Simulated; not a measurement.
Results of a calculation; reference values are marked as such.
Species: the protactinium ion Pa55+. Configuration: [Kr]. Level of theory: Dirac Kohn-Sham, relativistic LDA (MacDonald-Vosko exchange, VWN5 correlation), spin-unpolarised, spherical densities, finite nucleus; Fermi nuclear charge, rms radius 5.6995 fm (a radial shooting solver on a logarithmic mesh with Libxc functionals).

Normalised radial functions P(r) = r R(r) (large component), r in bohr:

```
   r/bohr * 3p3/2 (the largest magnitude, 2.72, reaches the edge; | marks zero)
 0.001429                             *
 0.001816                             *
  0.00229                             |*
 0.002911                             |*
 0.003701                             |*
 0.004705                             | *
 0.005934                             |  *
 0.007543                             |   *
 0.009589                             |    *
  0.01219                             |       *
  0.01537                             |         *
  0.01954                             |            *
  0.02484                             |              *
  0.03158                             |                *
  0.03983                             |               *
  0.05063                             |          *
  0.06437                             |  *
  0.08183                    *        |
   0.1032         *                   |
   0.1312  *                          |
   0.1668   *                         |
    0.212          *                  |
   0.2674                   *         |
   0.3399                         *   |
   0.4321                            *|
   0.5493                             *
   0.6927                             *
   0.8806                             *
```

3p3/2: eigenvalue -6983.4 eV, 1 radial node at r = 0.0684 bohr, <r> = 0.156 bohr, 90 % of the charge inside 0.233 bohr.

The run behind this took 0.08 s of wall time on one thread (processor not recorded).
